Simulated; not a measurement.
Final energies of PtH in kcal/mol relative to the state "doublet", each level at its own relaxed geometry (unnamed code in def2-TZVP with def2 ECPs; no orbitals frozen; the program runs unrestricted). An optimiser finds the nearest stationary point, so a lower structure may exist.

The multiplicity alone is fixed; the levels may sit in different spatial states of the open shells.

CCSD(T) started from a stationary point reached with PBE0/def2-TZVP with def2 ECPs, and so inherits that basin.

The structure taken as zero, at CCSD(T)/def2-TZVP with def2 ECPs:

```xyz
2

Pt    -0.0494     0.0160    -0.7588
H      0.0494    -0.0160     0.7588
```
Charge 0, spin multiplicity 2.

```csv
state,ends at CCSD(T) as,PBE,r2SCAN,B3LYP (VWN5),PBE0,CCSD(T)
doublet,bonds of the start (C∞v),0.0,0.0,0.0,0.0,0.0
quartet,bonds of the start (C∞v),65.0,56.5,61.9,59.8,57.1
```

Frozen orbitals beyond the core potentials: 0. Spin–orbit coupling is left out, which matters for heavy atoms.
